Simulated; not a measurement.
C5H5ClF2Hf, SMILES `[F][Hf]1234([F])([Cl])[C@H]5[C@@H]1[C@@H]2[C@@H]3[C@H]54`. The species carries charge 0 and has multiplicity 1. Correlated methods include outer-core shells of Hf, which these sets cover unevenly. Hf: def2 effective core potential.

Cartesian coordinates in Å:
```
F -2.7664 0.0072 0.1547
Hf -1.0569 -0.8058 0.4031
F -1.1527 -2.4530 -0.5572
Cl -0.9644 -1.4031 2.6898
C 0.2105 1.3602 0.4344
C 1.1414 0.3603 0.7955
C 1.3255 -0.4862 -0.3183
C 0.5118 -0.0077 -1.3702
C -0.1742 1.1356 -0.9056
H -0.1578 2.1472 1.0770
H 1.6079 0.2486 1.7625
H 1.9569 -1.3625 -0.3549
H 0.4135 -0.4566 -2.3479
H -0.8950 1.7157 -1.4630
```

Q: Give the diagnostics of a CCSD(T)/def2-TZVPP run (frozen core, the Gaussian-basis code of the program). (Best estimate.)

A: the program gave: T1 = 0.0135, largest single amplitude 0.028, largest double 0.024, (T) share of the correlation energy 4.4 %, 9 CCSD cycles. The RHF solution is stable towards an unrestricted one. T1 lies under the customary mark of 0.02 for closed shells.
